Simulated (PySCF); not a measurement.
Isomers of C5H8O2. Theory: TDDFT PBE0/def2-SVPD, vertical, gas phase, core orbitals frozen in the response in PySCF. Geometries: PBE0-D3(BJ)/def2-SVP; one conformer of each isolated species. Triplets are in the Tamm–Dancoff approximation.

A. `C1OCC12COC2`
B. `C=CCOC(C)=O`
C. `CCOC(=O)C=C`
D. `C=C(C)C(=O)OC`

Lowest singlet levels (six at most, fewer where fewer were computed) with oscillator strengths:

1. 5.92 eV (f 0.000); 6.74 eV (f 0.030); 7.14 eV (f 0.035); 7.23 eV (f 0.021); 7.49 eV (f 0.249); 7.55 eV (f 0.056); T1 4.30 eV
2. 4.87 eV (f 0.000); 6.39 eV (f 0.187); 6.46 eV (f 0.274); 7.24 eV (f 0.001); 7.67 eV (f 0.000); 7.79 eV (f 0.033); T1 3.80 eV
3. 5.04 eV (f 0.000); 6.01 eV (f 0.222); 6.66 eV (f 0.139); 7.18 eV (f 0.000); 7.29 eV (f 0.002); 7.71 eV (f 0.016); T1 3.64 eV
4. 6.69 eV (f 0.004 summed over 2 states); 6.94 eV (f 0.081 summed over 2 states); 7.76 eV (f 0.000); 7.78 eV (f 0.000); 7.87 eV (f 0.010); 7.87 eV (f 0.000); T1 6.42 eV

Question: Match each spectrum to its molecule.

Answer: 1 = B, 2 = C, 3 = D, 4 = A.
- A: S1 at 6.69 eV, HOMO-1/HOMO→LUMO+1 (≥87%); Löwdin shares by element: HOMO (one of a set within 0.03 eV) oxygen 54%, carbon 14% or more (atoms not listed hold the other 31%); LUMO carbon 46% or more (atoms not listed hold the other 54%); HOMO -7.52 and LUMO 0.52 eV; point group D2d, 3 of its 8 listed states under f = 0.0005.
- B: S1 at 5.92 eV, HOMO→LUMO+1 (50%), HOMO-1→LUMO+1 (44%); Löwdin shares by element: HOMO carbon 51% or more, oxygen 29% (atoms not listed hold the other 20%); LUMO carbon 73% or more, hydrogen 6% or more (atoms not listed hold the other 22%); HOMO -7.79 and LUMO -0.19 eV.
- C: S1 at 4.87 eV, HOMO→LUMO (97%); Löwdin shares by element: HOMO oxygen 77%, carbon 16% or more; LUMO carbon 68% or more, oxygen 12% or more (atoms not listed hold the other 19%); HOMO -8.11 and LUMO -1.41 eV; point group Cs, 2 of its 6 listed states under f = 0.0005.
- D: S1 at 5.04 eV, HOMO-1→LUMO (97%); Löwdin shares by element: HOMO carbon 74% or more, oxygen 10% or more (atoms not listed hold the other 16%); LUMO carbon 65% or more, oxygen 13% or more (atoms not listed hold the other 22%); HOMO -7.77 and LUMO -1.25 eV.

A slash joins orbitals within 0.01 eV of each other, whose weights are summed (≥ marks a lower bound).

Time and hardware: 4 timed runs behind this (TDDFT PBE0/def2-SVPD; inputs of 15 atoms) needed 2.8 to 3.7 min of wall time each, on one thread (processor not recorded).
